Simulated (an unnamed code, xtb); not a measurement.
Two isomers of C5H8BClO

We compare I, `ClCC1=CCCBO1`, a singlet, with II, `O=C[C@@H]1CCCB1Cl`, a singlet. Both are isolated molecules in the gas phase, relaxed with B3LYP/def2-SVP, each in the lowest conformer that the search found.

I (Å):

```xyz
16

C    -1.5126   -2.3965   -0.3211
C    -0.2344   -1.7065    0.0044
C    -0.0674   -0.8159    0.9942
C     1.2578   -0.1502    1.2629
C     2.4323   -1.0198    0.7749
B     2.0962   -1.7736   -0.5651
Cl   -1.4351   -4.1775    0.0603
O     0.7939   -2.0679   -0.8476
H    -1.7299   -2.3301   -1.3960
H    -2.3459   -1.9782    0.2551
H    -0.9328   -0.5605    1.6108
H     1.3463    0.0837    2.3370
H     1.2772    0.8327    0.7509
H     2.6324   -1.8278    1.5107
H     3.3709   -0.4469    0.7121
H     2.9048   -2.1605   -1.3734
```

II (Å):

```yaml
atoms:
  - { symbol: C, position_ang: [-1.0450, -1.5208, -0.3042] }
  - { symbol: C, position_ang: [-1.4481, -0.1933, -0.9138] }
  - { symbol: C, position_ang: [-0.4066, 0.3883, -1.8980] }
  - { symbol: C, position_ang: [0.5378, 1.2725, -1.0562] }
  - { symbol: C, position_ang: [-0.3639, 1.9655, -0.0078] }
  - { symbol: B, position_ang: [-1.5028, 0.9154, 0.2321] }
  - { symbol: Cl, position_ang: [-2.6800, 0.9269, 1.5435] }
  - { symbol: O, position_ang: [0.0510, -2.0154, -0.3965] }
  - { symbol: H, position_ang: [-1.8577, -2.0291, 0.2770] }
  - { symbol: H, position_ang: [-2.4592, -0.3413, -1.3363] }
  - { symbol: H, position_ang: [0.1354, -0.4027, -2.4382] }
  - { symbol: H, position_ang: [-0.9298, 1.0069, -2.6471] }
  - { symbol: H, position_ang: [1.1123, 1.9795, -1.6756] }
  - { symbol: H, position_ang: [1.2689, 0.6264, -0.5431] }
  - { symbol: H, position_ang: [-0.8533, 2.8611, -0.4457] }
  - { symbol: H, position_ang: [0.1543, 2.3230, 0.8965] }
```

Runs give these differences E(II) − E(I): GFN2-xTB +0.453 eV; HF/STO-3G +0.123 eV (at GFN2-xTB geometries); r2SCAN-D4/def2-SVP −0.585 eV (at GFN2-xTB geometries).

Q: Estimate E(II) − E(I) at the level CCSD(T)/def2-SVP + ΔMP2/def2-TZVPP.

A: Calculated at CCSD(T)/def2-SVP + ΔMP2/def2-TZVPP: E(II) − E(I) = −0.412 eV, so structure II lies lower.

The same difference at several levels:

```json
{"level": "GFN2-xTB", "geometry": "GFN2-xTB", "E(II) − E(I) (eV)": "+0.453", "departure from the last row (eV)": "+0.865", "job, with rough time for the two": "optimisation"}
{"level": "HF/STO-3G", "geometry": "GFN2-xTB", "E(II) − E(I) (eV)": "+0.123", "departure from the last row (eV)": "+0.535", "job, with rough time for the two": "single point, 0.44 s"}
{"level": "r2SCAN-D4/def2-SVP", "geometry": "GFN2-xTB", "E(II) − E(I) (eV)": "−0.585", "departure from the last row (eV)": "−0.173", "job, with rough time for the two": "single point, 5.1 s"}
{"level": "B3LYP/def2-SVP", "geometry": "B3LYP/def2-SVP", "E(II) − E(I) (eV)": "−0.387", "departure from the last row (eV)": "+0.025", "job, with rough time for the two": "optimisation, 59 s"}
{"level": "HF/def2-SVP", "geometry": "B3LYP/def2-SVP", "E(II) − E(I) (eV)": "−0.488", "departure from the last row (eV)": "−0.076", "job, with rough time for the two": "part of the CCSD(T) run"}
{"level": "MP2/def2-SVP", "geometry": "B3LYP/def2-SVP", "E(II) − E(I) (eV)": "−0.676", "departure from the last row (eV)": "−0.265", "job, with rough time for the two": "part of the CCSD(T) run"}
{"level": "CCSD(T)/def2-SVP", "geometry": "B3LYP/def2-SVP", "E(II) − E(I) (eV)": "−0.594", "departure from the last row (eV)": "−0.182", "job, with rough time for the two": "single point"}
{"level": "CCSD(T)/def2-SVP + ΔMP2/def2-TZVPP", "geometry": "B3LYP/def2-SVP", "E(II) − E(I) (eV)": "−0.412", "departure from the last row (eV)": "", "job, with rough time for the two": "single point, 2.1 min"}
```

As drawn, II has 1 C=O, 1 C–C, 1 C–B, 1 B–Cl, 1 C–H in place of 1 C–Cl, 1 C=C, 1 B–O, 1 C–O, 1 B–H. Structure I has a 6-membered ring, II a 5-membered ring.

GFN2-xTB, HF/STO-3G put the two in the other order. The largest departure from CCSD(T)/def2-SVP + ΔMP2/def2-TZVPP is that of GFN2-xTB, 0.865 eV. The last row adds to CCSD(T) the change of the MP2 difference between the two basis sets, here +0.182 eV, a large step that makes the value less sure.

With thermal terms from frequencies at re-optimised GFN2-xTB minima (ideal gas, soft modes damped towards free rotors, one conformer each, 298.15 K, 1 atm): the zero-point term adds +0.034 eV; ΔH is −0.374 and ΔG −0.387 eV.

The correlated steps freeze 12 core orbitals. Mirror images aren't counted in ΔG. Programs: unnamed code, xtb 6.7.1; the last row on 4 threads of Arm Neoverse V2 on a shared host.
